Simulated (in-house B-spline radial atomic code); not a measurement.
**Ionising the berkelium ion Bk⁷⁺ with different functionals**

Computed with a B-spline radial code for spherical atoms: four-component Dirac-Coulomb Hamiltonian, Fermi nucleus of rms radius 5.81532 fm, spin-restricted, spherical fractional occupations for the functionals, and exact exchange of hybrids averaged over the configuration. The ionisation energy is the difference of two self-consistent energies, [Rn] 5f4 → [Xe] 4f14 5d10 5f6 6s2 6p3, without Breit or QED terms; ε is the level of the shell that loses the electron (mean over j). The two configurations differ by more than the removed electron. The electron is taken from both j subshells in proportion to 2j + 1, so the result is a j average, not the step between ground levels.

```tsv
method	rung	ΔSCF (eV)	-ε(6p) (eV)
PBE0	global hybrid	141.29	114.21
LC-wPBE	range-separated hybrid	140.77	117.02
CAM-B3LYP	range-separated hybrid	?	?
HSE06	range-separated hybrid	?	?
```

What does HSE06 give?

ΔSCF 141.11 eV, and -ε(6p) = 113.69 eV.

What does CAM-B3LYP give?

ΔSCF 141.48 eV, and -ε(6p) = 115.63 eV.

Among the functionals, which spreads more, the ΔSCF values or the orbital energies?

The orbital energies: ΔSCF values span about 0.71 eV and the orbital energies 3.32 eV; here energy differences depend much less on the functional than eigenvalues do.

How do they compare with the NIST value?

NIST lists 114 eV ± 6 (tabulated theory, ground level to ground level). Errors run from +26.77 to +27.48 eV. The correlated functionals all miss on the same side by more than they spread, so the cause is common to them (Breit-QED terms, spin polarisation, the choice among j levels, multiplet and fine-structure energies, or a listed next ion that isn't the cheapest removal here) and closeness doesn't rank the functionals.

Timing: 4 timed runs behind this took 5.9 to 19 s of wall time each, on one thread (processor not recorded).
